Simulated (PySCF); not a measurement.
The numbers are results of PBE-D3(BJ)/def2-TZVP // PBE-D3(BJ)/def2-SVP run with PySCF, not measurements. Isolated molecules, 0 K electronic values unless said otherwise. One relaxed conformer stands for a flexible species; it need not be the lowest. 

Reference species: [Zr(NH2)3(OCH3)] (neutral, multiplicity 1).

- LUMO = -0.68 eV
- charge on the central atom (Mulliken) = 1.51 e

Changed species: [Zr(NH2)4] (0 of 4 NH2 replaced by OCH3; the reference has 1 of 4 NH2 replaced by OCH3).

Q: Predict the effect on the LUMO and charge on the central atom (Mulliken).

A: the LUMO decreases by 0.16 eV, to -0.84 eV; the charge on the central atom (Mulliken) is nearly the same.
